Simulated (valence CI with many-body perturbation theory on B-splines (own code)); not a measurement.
## Which ion has this spectrum?

A relativistic CI+MBPT calculation for an atom or ion with 8 electrons gives these levels (Ry):

```
J  Parity       E     g
2    even    0.00  1.29
0    even    5.85      
1    even  233.24  1.46
2    even  234.54  1.11
2     odd  272.87  1.44
1     odd  280.87  1.13
0    even  470.92      
0     odd  507.43      
1     odd  510.55  1.25
0    even  557.13      
2     odd  897.27  1.46
1     odd  898.11  1.12
1    even  909.26  1.45
2    even  909.29  1.13
```

The energies are calculated, and their last digits are not significant.

(1) Which is it?
A. Ac81+
B. Th82+
C. Ra80+
D. Pa83+

Results:

(1) C. Ra80+, ground level (2s^2 2p1/2^2 2p3/2^2) J=2.

Run time: the run behind this took 4.8 min of wall time on one thread of Intel Xeon at 2.3 GHz. The host was shared, so the time is rough.
